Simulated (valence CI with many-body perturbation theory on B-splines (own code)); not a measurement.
## Forbidden lines of Rg³⁰⁺

Computed by relativistic CI+MBPT: three valence electrons over a frozen Dirac-Fock core [Xe] 4f14 5d10, a basis of 8 s, 8 p, 9 d, 9 f, 6 g, 3 h, 2 i functions for each j, with the one-electron correlation potential Σ1 (screened to all orders), the two-electron term Σ2, the three-electron term Σ3, Breit, model QED; selected single and double excitations, second order for the rest (own B-spline code, finite nucleus).

No measured spectrum was set against this ion. As an estimate, large intervals hold to a few tenths of a per cent, small ones and those within an open d or f shell to about a per cent. Core correlation moves these levels by up to 11000 cm⁻¹, and in measured spectra 5 to 20 % of such shifts remained as error; rates that hang on mixing are uncertain with them. The start configuration was taken from a lighter ion of the sequence.

Lines 1 to 50 of 120 in falling wavelength, among levels below 263180 cm⁻¹, chosen from the decays that carry over 1 % of a level's rate. Wavelengths and rates use the calculated energies. Electric multipoles are in the length gauge, E1 and E2 with the static RPA response of the core. Weak lines are less certain than strong ones. Lines between different terms over intervals too small for the method are left out, as are lines whose strength nearly cancels. Where a level lies close to another of its J and parity, the split of strength between their lines is uncertain.

Levels are named by their leading jj configuration (3d3/2^4 stands for four electrons in 3d with j = 3/2), which in mixed levels can hold well under half, so a name can repeat and another be missing. Letters in brackets count levels of one name in rising energy.

| λ vac (nm) | Upper | Lower | Type | A (s⁻¹) | Branch % |
| --- | --- | --- | --- | --- | --- |
| 1235 | (5f5/2^2 5f7/2) J=9/2 [b] | (5f5/2^2 5f7/2) J=11/2 [b] | M1 | 3.77e+00 | 1.1 |
| 894.7 | (5f5/2^2 5f7/2) J=7/2 [a] | (5f5/2^2 5f7/2) J=9/2 [a] | M1 | 1.96e+01 | 2.0 |
| 740.7 | (5f5/2^2 5f7/2) J=15/2 | (5f5/2^2 5f7/2) J=13/2 | M1 | 2.30e+01 | 100.0 |
| 588.0 | (5f5/2^3) J=5/2 | (5f5/2^3) J=3/2 | M1 | 4.35e+00 | 88.7 |
| 533.6 | (5f5/2^2 5f7/2) J=9/2 [b] | (5f5/2^2 5f7/2) J=7/2 [b] | M1 | 9.62e+01 | 28.6 |
| 471.2 | (5f5/2^2 5f7/2) J=1/2 | (5f5/2^2 5f7/2) J=3/2 [a] | M1 | 6.26e+01 | 2.1 |
| 466.7 | (5f5/2^2 5f7/2) J=3/2 [b] | (5f5/2^2 5f7/2) J=3/2 [a] | M1 | 8.38e+01 | 6.0 |
| 455.7 | (5f5/2^2 5f7/2) J=3/2 [b] | (5f5/2^2 5f7/2) J=5/2 [a] | M1 | 2.79e+01 | 2.0 |
| 427.8 | (5f5/2^2 5f7/2) J=11/2 [b] | (5f5/2^2 5f7/2) J=13/2 | M1 | 1.99e+01 | 6.1 |
| 422.4 | (5f5/2 5f7/2^2) J=11/2 [b] | (5f5/2 5f7/2^2) J=9/2 [a] | M1 | 7.68e+01 | 1.5 |
| 420.2 | (5f5/2^2 5f7/2) J=13/2 | (5f5/2^2 5f7/2) J=11/2 [a] | M1 | 2.34e+02 | 99.7 |
| 367.4 | (5f5/2 5f7/2^2) J=17/2 | (5f5/2 5f7/2^2) J=15/2 | M1 | 1.12e+02 | 4.3 |
| 342.6 | (5f5/2 5f7/2^2) J=7/2 [b] | (5f5/2 5f7/2^2) J=9/2 [b] | M1 | 7.90e+01 | 1.1 |
| 307.5 | (5f5/2^2 5f7/2) J=11/2 [b] | (5f5/2^2 5f7/2) J=9/2 [a] | M1 | 6.75e+01 | 20.6 |
| 267.7 | (5f5/2 5f7/2^2) J=7/2 [b] | (5f5/2^2 5f7/2) J=7/2 [c] | M1 | 3.66e+02 | 5.0 |
| 262.3 | (5f5/2^2 5f7/2) J=7/2 [c] | (5f5/2^2 5f7/2) J=9/2 [b] | M1 | 7.76e+01 | 1.9 |
| 257.9 | (5f5/2^2 5f7/2) J=5/2 [a] | (5f5/2^3) J=5/2 | M1 | 2.28e+02 | 7.2 |
| 254.5 | (5f5/2^2 5f7/2) J=3/2 [a] | (5f5/2^3) J=5/2 | M1 | 1.28e+02 | 4.4 |
| 248.1 | (5f5/2 5f7/2^2) J=13/2 [b] | (5f5/2 5f7/2^2) J=13/2 [a] | M1 | 9.23e+01 | 3.2 |
| 246.2 | (5f5/2^2 5f7/2) J=9/2 [b] | (5f5/2^2 5f7/2) J=9/2 [a] | M1 | 1.22e+02 | 36.3 |
| 243.0 | (5f5/2^2 5f7/2) J=7/2 [a] | (5f5/2^3) J=5/2 | M1 | 7.09e+01 | 7.1 |
| 240.4 | (5f5/2 5f7/2^2) J=7/2 [a] | (5f5/2^2 5f7/2) J=5/2 [b] | M1 | 7.88e+01 | 1.1 |
| 238.7 | (5f5/2 5f7/2^2) J=11/2 [a] | (5f5/2^2 5f7/2) J=11/2 [b] | M1 | 2.05e+02 | 4.1 |
| 232.9 | (5f5/2^3) J=5/2 | (5f5/2^3) J=9/2 | E2 | 5.50e-01 | 11.2 |
| 227.6 | (5f5/2 6s^2) J=5/2 [a] | (5f5/2 5f7/2^2) J=3/2 [b] | M1 | 4.26e+02 | 1.5 |
| 226.1 | (5f5/2 5f7/2^2) J=7/2 [b] | (5f5/2 5f7/2^2) J=7/2 [a] | M1 | 3.00e+02 | 4.1 |
| 216.6 | (5f5/2 5f7/2^2) J=3/2 [a] | (5f5/2^2 5f7/2) J=3/2 [b] | M1 | 1.04e+02 | 1.2 |
| 216.0 | (5f5/2 5f7/2^2) J=9/2 [b] | (5f5/2^2 5f7/2) J=9/2 [b] | M1 | 1.14e+03 | 12.8 |
| 214.4 | (5f5/2 5f7/2^2) J=3/2 [a] | (5f5/2^2 5f7/2) J=5/2 [b] | M1 | 4.24e+02 | 5.0 |
| 212.7 | (5f5/2 5f7/2^2) J=13/2 [a] | (5f5/2^2 5f7/2) J=13/2 | M1 | 7.96e+02 | 8.1 |
| 212.0 | (5f5/2^2 5f7/2) J=11/2 [b] | (5f5/2^2 5f7/2) J=11/2 [a] | M1 | 5.61e+01 | 17.1 |
| 206.3 | (5f5/2^2 5f7/2) J=7/2 [c] | (5f5/2^2 5f7/2) J=5/2 [b] | M1 | 8.37e+02 | 20.4 |
| 204.1 | (5f5/2 5f7/2 6s) J=7/2 [a] | (5f5/2^2 6s) J=5/2 | M1 | 1.99e+03 | 1.4 |
| 201.4 | (5f5/2 5f7/2^2) J=9/2 [c] | (5f5/2 5f7/2^2) J=7/2 [a] | M1 | 6.04e+02 | 7.3 |
| 200.0 | (5f5/2 5f7/2^2) J=7/2 [a] | (5f5/2^2 5f7/2) J=7/2 [b] | M1 | 2.19e+02 | 2.9 |
| 197.8 | (5f5/2 5f7/2^2) J=15/2 | (5f5/2^2 5f7/2) J=15/2 | M1 | 1.86e+03 | 41.8 |
| 192.8 | (5f5/2^2 5f7/2) J=7/2 [b] | (5f5/2^3) J=5/2 | M1 | 3.63e+03 | 97.4 |
| 191.5 | (5f5/2 5f7/2^2) J=9/2 [c] | (5f5/2 5f7/2^2) J=9/2 [a] | M1 | 2.45e+02 | 3.0 |
| 191.0 | (5f5/2 5f7/2^2) J=11/2 [b] | (5f5/2^2 5f7/2) J=9/2 [b] | M1 | 7.90e+02 | 15.0 |
| 182.4 | (5f5/2 5f7/2^2) J=5/2 [a] | (5f5/2^2 5f7/2) J=3/2 [b] | M1 | 5.26e+02 | 9.0 |
| 180.9 | (5f5/2^2 5f7/2) J=9/2 [b] | (5f5/2^2 5f7/2) J=11/2 [a] | M1 | 1.69e+01 | 5.0 |
| 179.3 | (5f5/2^2 5f7/2) J=5/2 [a] | (5f5/2^3) J=3/2 | M1 | 2.94e+03 | 92.8 |
| 177.6 | (5f5/2^2 5f7/2) J=3/2 [a] | (5f5/2^3) J=3/2 | M1 | 2.77e+03 | 95.6 |
| 175.8 | (5f5/2^2 5f7/2) J=7/2 [c] | (5f5/2^2 5f7/2) J=7/2 [b] | M1 | 4.43e+02 | 10.8 |
| 173.5 | (5f5/2 5f7/2 6s) J=11/2 [a] | (5f5/2^2 6s) J=9/2 | M1 | 4.94e+03 | 12.0 |
| 172.1 | (5f5/2 5f7/2^2) J=9/2 [a] | (5f5/2^2 5f7/2) J=7/2 [a] | M1 | 1.91e+03 | 21.5 |
| 171.7 | (5f5/2^2 5f7/2) J=11/2 [a] | (5f5/2^3) J=9/2 | M1 | 6.03e+03 | 100.0 |
| 167.7 | (5f7/2^3) J=15/2 | (5f5/2 5f7/2^2) J=15/2 | M1 | 2.72e+03 | 26.1 |
| 166.0 | (5f5/2^2 5f7/2) J=5/2 [b] | (5f5/2^3) J=5/2 | M1 | 2.08e+03 | 54.8 |
| 165.4 | (5f5/2 5f7/2^2) J=11/2 [b] | (5f5/2^2 5f7/2) J=11/2 [b] | M1 | 2.52e+03 | 47.7 |

The run behind this took 2.8 min (wall time) on one thread of Arm Neoverse V1. The host was shared with other jobs.
